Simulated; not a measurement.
Values are calculated unless marked as measured or tabulated.
Species: Be2+. Configuration: [He].

Code: a radial shooting solver on a logarithmic mesh with Libxc functionals. Model: scalar-relativistic Kohn-Sham, SCAN, spin-polarised, spherical densities, finite nucleus; meta-GGA in the generalised Kohn-Sham scheme; Fermi nuclear charge, rms radius 2.519 fm.

Energy parts (eV):
part                    energy
total                 -371.717
kinetic                370.821
electron-nucleus      -803.127
Hartree                123.721
exchange-correlation   -63.131

Orbitals (lengths in bohr, moments of r in powers of bohr):
[
 {"orbital": "1s", "occ.": "2", "eigenvalue (eV)": "-134.5459", "<1/r>": "3.689", "<r>": "0.4154"}
]

The highest occupied level is 1s at -134.55 eV. Summed over all electrons, <r^2> = 0.4681 bohr^2, which gives a Langevin (diamagnetic) susceptibility term of -0.371 x 10^-6 cm^3/mol.

Time and hardware: the calculation behind this took 0.07 s of wall time on one thread (processor not recorded).
